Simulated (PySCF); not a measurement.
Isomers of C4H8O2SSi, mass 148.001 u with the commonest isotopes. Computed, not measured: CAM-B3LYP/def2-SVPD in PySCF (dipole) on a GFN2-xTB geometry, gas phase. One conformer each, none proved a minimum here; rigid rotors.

**Question.** Order these by rotational constant A, largest first.
A. `[O:1]=[C:2]1[CH2:3][S@@:4](=[O:5])[C@H:6]1[CH2:7][SiH3:8]` with S4–C6–C7–Si8 145°, O1–C2–C3–S4 143°, C2–C3–S4–O5 -85°, C3–S4–C6–C7 -135°, O1–C2–C6–S4 -144°
B. `[O:1]=[C:2]([OH:3])[Si@@H:4]1[CH2:5][CH2:6][CH2:7][S:8]1` with O1–C2–O3–H -2°, O1–C2–Si4–C5 -137°, C2–Si4–C5–C6 -145°, Si4–C5–C6–C7 50°, C5–C6–C7–S8 -52°, C6–C7–S8–Si4 27°
C. `[CH3:1][C:2](=[O:3])[C@@H:4]1[CH2:5][O:6][SiH2:7][S:8]1` with C1–C2–C4–C5 -156°, C2–C4–C5–O6 -77°, C4–C5–O6–Si7 -12°, C5–O6–Si7–S8 -12°, O6–Si7–S8–C4 25°

**Answer.** A (2731 MHz), B (2577 MHz), C (2337 MHz).

**Question.** Order these by radius of gyration √(Σ m r²/M), largest first.
A. `[CH3:1][C:2](=[O:3])[C@@H:4]1[CH2:5][O:6][SiH2:7][S:8]1` with C1–C2–C4–C5 -156°, C2–C4–C5–O6 -77°, C4–C5–O6–Si7 -12°, C5–O6–Si7–S8 -12°, O6–Si7–S8–C4 25°
B. `[O:1]=[C:2]([OH:3])[Si@@H:4]1[CH2:5][CH2:6][CH2:7][S:8]1` with O1–C2–O3–H -2°, O1–C2–Si4–C5 -137°, C2–Si4–C5–C6 -145°, Si4–C5–C6–C7 50°, C5–C6–C7–S8 -52°, C6–C7–S8–Si4 27°
C. `[O:1]=[C:2]1[CH2:3][S@@:4](=[O:5])[C@H:6]1[CH2:7][SiH3:8]` with S4–C6–C7–Si8 145°, O1–C2–C3–S4 143°, C2–C3–S4–O5 -85°, C3–S4–C6–C7 -135°, O1–C2–C6–S4 -144°

**Answer.** B (2.102 Å), C (2.073 Å), A (1.892 Å).

**Question.** Order these by rotational constant B, largest first.
A. `[O:1]=[C:2]1[CH2:3][S@@:4](=[O:5])[C@H:6]1[CH2:7][SiH3:8]` with S4–C6–C7–Si8 145°, O1–C2–C3–S4 143°, C2–C3–S4–O5 -85°, C3–S4–C6–C7 -135°, O1–C2–C6–S4 -144°
B. `[O:1]=[C:2]([OH:3])[Si@@H:4]1[CH2:5][CH2:6][CH2:7][S:8]1` with O1–C2–O3–H -2°, O1–C2–Si4–C5 -137°, C2–Si4–C5–C6 -145°, Si4–C5–C6–C7 50°, C5–C6–C7–S8 -52°, C6–C7–S8–Si4 27°
C. `[CH3:1][C:2](=[O:3])[C@@H:4]1[CH2:5][O:6][SiH2:7][S:8]1` with C1–C2–C4–C5 -156°, C2–C4–C5–O6 -77°, C4–C5–O6–Si7 -12°, C5–O6–Si7–S8 -12°, O6–Si7–S8–C4 25°

**Answer.** C (1277 MHz), A (1023 MHz), B (957.1 MHz).

```json
{"SMILES": "O=C(O)[Si@@H]1CCCS1", "point group": "C1", "Ia (u·Å²)": "196.09", "Ib (u·Å²)": "528.03", "Ic (u·Å²)": "584.15", "κ": "-0.89", "μa (D)": "1.93", "μb (D)": "2.45", "μc (D)": "1.59"}
{"SMILES": "O=C1C[S@@](=O)[C@H]1C[SiH3]", "point group": "C1", "Ia (u·Å²)": "185.05", "Ib (u·Å²)": "494.09", "Ic (u·Å²)": "593.41", "κ": "-0.82", "μa (D)": "1.34", "μb (D)": "1.06", "μc (D)": "3.64"}
{"SMILES": "CC(=O)[C@@H]1CO[SiH2]S1", "point group": "C1", "Ia (u·Å²)": "216.27", "Ib (u·Å²)": "395.87", "Ic (u·Å²)": "447.91", "κ": "-0.75", "μa (D)": "1.18", "μb (D)": "0.92", "μc (D)": "1.84"}
```

Run times: 3 timed runs behind this (TDDFT CAM-B3LYP/def2-SVPD; inputs of 16 atoms) took 89 s to 2.1 min of wall time each, on one thread of Arm Neoverse N1 or Arm Neoverse V1. The hosts were shared with other jobs, which can slow a run.
